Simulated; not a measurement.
Pu80+, 14 electrons, occupied as [Ne] 3s2 3p2.

Method: scalar-relativistic Kohn-Sham, LDA (Slater exchange, VWN5 correlation), spin-polarised, spherical densities, finite nucleus; open shells are filled with parallel spins first (spin-orbit coupling, left out, can overturn this in heavy ions); Fermi nuclear charge, rms radius 5.8948 fm; computed with a radial shooting solver on a logarithmic mesh with Libxc functionals.

Energy parts (Ry):
part                       energy
total                 -41560.1585
kinetic                51893.0189
electron-nucleus      -96062.6031
Hartree                 3009.1143
exchange-correlation    -399.6886

Orbitals (lengths in bohr, moments of r in powers of bohr; <r^-3> diverges for s and p1/2):
orbital  occ.  eigenvalue (Ry)  <r^-3>      <r^2>  <1/r>       <r^4>
1s up       1        -9544.443       -  0.0002464  127.4   1.746e-07
1s down     1        -9543.591       -  0.0002464  127.4   1.746e-07
2s up       1        -2238.936       -   0.003596  30.36  0.00002254
2s down     1        -2238.207       -   0.003595  30.37  0.00002251
2p up       3        -1945.888   53340   0.003219  25.09  0.00002046
2p down     3        -1944.990   53340   0.003217  25.09  0.00002043
3s up       1        -904.1483       -    0.02051  12.03   0.0006192
3s down     1        -901.6472       -    0.02052  12.03   0.0006204
3p up       2        -819.8032   15570    0.02125  10.55   0.0006855
3p down     0        -817.3205   15570    0.02127  10.54   0.0006874

The highest occupied level is 3p up at -11154.0 eV. The spin density at the nucleus is -376.8 e/bohr^3 (1s -391.5, 2s -45.0, 3s 59.7). For comparison, the ionisation energy in NIST's Atomic Spectra Database is 12060 eV (theoretical). In exact Kohn-Sham theory the highest level is minus the ionisation energy; the functional's error, spin-orbit coupling or QED terms that a run lacks, the filling of open shells and the uncertainty of a tabulated value can all part the two. Summed over all electrons, <r^2> = 0.1105 bohr^2, which gives a Langevin (diamagnetic) susceptibility term of -0.0875 x 10^-6 cm^3/mol. Spin moment in Bohr magnetons: 2. The electron density at the nucleus is 7.97e+06 e/bohr^3 (large components only).

Time and hardware: the calculation behind this needed 0.11 s (wall time) on one thread (processor not recorded).
